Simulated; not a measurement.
Question: These are the eigenvalues of the occupied orbitals of an atom or ion with whole-number occupations (eV). Method: scalar-relativistic Kohn-Sham, PBE, spin-polarised, spherical densities, point nucleus; computed with a radial shooting solver on a logarithmic mesh with Libxc functionals.

orbital  eigenvalue
1s down   -129013.0
1s up     -129013.0
2s up     -24546.20
2s down   -24546.19
2p up     -20050.65
2p down   -20050.63
3s up     -6303.799
3s down   -6303.058
3p up     -5069.732
3p down   -5068.950
3d up     -4075.512
3d down   -4074.900
4s up     -1667.930
4s down   -1667.457
4p up     -1265.899
4p down   -1265.512
4d up     -887.7950
4d down   -887.3650
4f up     -495.9200
4f down   -495.2185
5s up     -400.7711
5s down   -398.4551
5p up     -274.4242
5p down   -271.3790
5d up     -148.4524
5d down   -144.7551
6p up      -51.8155
6p down    -49.0622
5f up      -33.9876
5f down    -30.1821
6f up       -7.6718

Which element is it, and in what charge state? The configuration may be excited. Open shells, if any, are filled with parallel spins first.

Answer: Z = 96, curium, charge +2: Cm2+ in [Xe] 4f14 5d10 5f8 6p6 6f2. The list shows which subshells hold electrons but not how many an open one holds; the 1s level, -4741.1 hartree, gives Z - s = 97.4 by -(Z - s)^2/2, which with screening and relativity narrows Z to a few neighbours, and the depths of the outer levels then fix element, charge and occupations together.

Cost: the calculation behind this needed 0.39 s (wall time) on one thread (processor not recorded).
